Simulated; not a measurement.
`C[Si](F)(Cl)Br` + H₂O → `C[Si](O)(Cl)Br` + H–F at 500 K and 1 bar (formal hydrolysis of the Si–F bond).

Computed with an electronic-structure code on PBE0-D4/def2-TZVP structures; ΔE is electronic, products minus reactants. CCSD(T)/CBS adds triple-zeta CCSD(T) − MP2 to the extrapolated MP2 energy (def2 sets, frozen cores). This one scheme is used for every species. For Br outer-core shells are correlated without core-valence functions, which leaves a few kJ/mol of doubt a bond. Scalar relativity is left out up to krypton. One conformer a species, not always the lowest.

```csv
species,CCSD(T)/CBS energy (Eh),H − E (kJ/mol),S (J/(mol·K))
`C[Si](F)(Cl)Br`,-3462.01883,157.6,418.1
H₂O,-76.37941,73.2,206.3
`C[Si](O)(Cl)Br`,-3437.98992,191.4,433.3
H–F,-100.39570,39.4,188.7
```

H − E and S are ideal-gas, rigid-rotor, harmonic terms from PBE0-D4/def2-TZVP, for one conformer and one mirror image of each species. 1 Eh = 2625.50 kJ/mol, R = 8.31446 J/(mol·K).

Problem. By hand: ΔE, ΔH, ΔS and ΔG.

Solution. ΔE = (-3437.98992) + (-100.39570) − (-3462.01883) − (-76.37941) = 0.01262 Eh = 33.1 kJ/mol. Δ(H − E) = 191.4 + 39.4 − 157.6 − 73.2 = 0.0, so ΔH = 33.1 kJ/mol. ΔS = 433.3 + 188.7 − 418.1 − 206.3 = -2.4 J/(mol·K). ΔG = 33.1 − 500 × (-2.4)/1000 = 34.3 kJ/mol.

Problem. By hand: the equilibrium constant, and the temperature at which ΔG would vanish if ΔH and ΔS stayed fixed.

Solution. log₁₀ K = −ΔG/(RT ln 10) = -3.6. ΔH and −TΔS have one sign here, so there is no such temperature.

The number of gas molecules stays the same, so ΔS is small and ΔH decides. A doubt of 5 kJ/mol in ΔE shifts log₁₀ K by 0.5 here. Other conformers and mirror images would add mixing entropy, several J/(mol·K) or more a flexible species. These are equilibria of isolated gas molecules and say nothing of rates. Largest T1 diagnostic: 0.009 (customary marks: 0.02 for closed shells, 0.045 for open ones).

ΔS is within the doubt of such terms, so its sign, and with it that verdict, could turn.

Wall-clock times of runs on species here (2 to 9 atoms): PBE0-D4/def2-TZVP relaxation (4 runs), 0.76 to 62 s each; PBE0-D4/def2-TZVP vibrational analysis (4 runs), 0.8 s to 5.1 min each. They ran on 2 to 4 threads of Arm Neoverse N1 (where recorded). Some hosts were shared with other jobs. The program was a development build.
